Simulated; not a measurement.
Isomers of C₂H₉NSi₂, relaxed with PBE0-D4/def2-TZVP; electronic energies, one conformer each and not always the lowest. Functionals use def2-TZVPP; CBS adds triple-zeta CCSD(T) − MP2 to the MP2 limit of def2-TZVPP and def2-QZVPP.

Task: Order them by energy at frozen-core CCSD(T)/CBS, lowest first. (Best estimate.)
A. `C/C([SiH3])=N\[SiH3]`
B. `NC1C[SiH2][SiH2]1`
C. `C[Si]1(N)C[SiH2]1`
D. `CC1[SiH2]N1[SiH3]`
E. `C=N[SiH](C)[SiH3]`

Result: C (0.0 kcal/mol), E (7.7 kcal/mol), D (11.9 kcal/mol), A (17.4 kcal/mol), B (22.5 kcal/mol).

Task: How do r2SCAN-D4, HF/CBS(def2), PBE-D4, MP2/CBS(def2) place them (kcal/mol, against `C[Si]1(N)C[SiH2]1`)? (Best estimate.)

Result: The calculation gave: 
```
                isomer  r2SCAN-D4  HF/CBS(def2)  PBE-D4  MP2/CBS(def2)
   `CC1[SiH2]N1[SiH3]`       13.8           1.7    16.5           10.4
`C/C([SiH3])=N\[SiH3]`       19.2           2.5    20.8           19.1
   `NC1C[SiH2][SiH2]1`       23.7          19.6    22.1           23.1
   `C=N[SiH](C)[SiH3]`        9.1          -5.2    10.1           10.4
```

Wall-clock times of runs on species here (14 atoms): PBE-D4/def2-TZVPP single point (5 runs), 1.9 to 5.5 s each; CCSD(T)/def2-TZVPP single point (5 runs), 2.8 to 22 min each. They ran on 4 threads of various Arm Neoverse and Intel Xeon processors. The hosts were shared, so the times are rough. The program was a development build.
